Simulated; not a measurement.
A geometry optimisation was started from the structure below. H9N3Si3 (intended: SMILES N1[SiH2]N[SiH2]N[SiH2]1), flat 2D drawing taken as the geometry.

```xyz
15

Si     1.7925    -0.0001     0.0000
N      0.8962    -1.5525     0.0000
Si    -0.8964    -1.5525     0.0000
N     -1.7928    -0.0001     0.0000
Si    -0.8964     1.5524     0.0000
N      0.8962     1.5524     0.0000
H      2.9198     0.9459     0.0000
H      2.9186    -0.9449     0.0000
H      1.4184    -2.4570     0.0000
H     -0.6409    -3.0018     0.0000
H     -2.2777    -2.0553     0.0000
H     -2.8372    -0.0001     0.0000
H     -2.2777     2.0551     0.0000
H     -0.6409     3.0016     0.0000
H      1.4184     2.4569     0.0000
```
Charge 0, spin multiplicity 1.

**Question.** Does this structure survive relaxation with B3LYP (VWN5)/def2-TZVP, restricted as run, and what comes out?

**Answer.** After 7 energy evaluations the energy has fallen by 112.2 kcal/mol and the intended bonds are there. The end point (D3h): saddle of order 3, 802i, 802i, 658i cm⁻¹. The lowest imaginary mode moves mainly H7, H8, H14, H10, H13. The symmetry of the start probably held the run here.
Pushed off the saddle, the structure relaxes by a further 151.4 kcal/mol and now the bonds are those of the previous point (now against before: H–Si 1.48/1.49 against 1.53 Å; sorted bond angles differing by up to 67°; N–Si–N–Si torsions 9/35/42° against 0°). The end point (Cs): minimum.

Final geometry:
```xyz
15

Si     1.8028    -0.0222    -0.0788
N      0.8081    -1.3859    -0.4430
Si    -0.8576    -1.4909     0.0360
N     -1.6476     0.0319    -0.2317
Si    -0.9159     1.5472     0.1560
N      0.7272     1.1747     0.5684
H      2.5141     0.3826    -1.3203
H      2.8371    -0.2562     0.9621
H      1.1238    -2.0245    -1.1588
H     -0.9469    -1.8590     1.4679
H     -1.5274    -2.5288    -0.7842
H     -2.4445     0.0359    -0.8519
H     -1.4921     2.2420     1.3364
H     -1.0772     2.4562    -1.0096
H      1.0963     1.6970     1.3514
```

Bonds are judged by distance (1.2 times the sum of covalent radii, 1.32 for bridging hydrogen, 1.5 where pieces are held stiffly; atoms across a flat four-ring of two O, N, S or halogen bridges, and doubly bridged s-block atoms, are not joined).
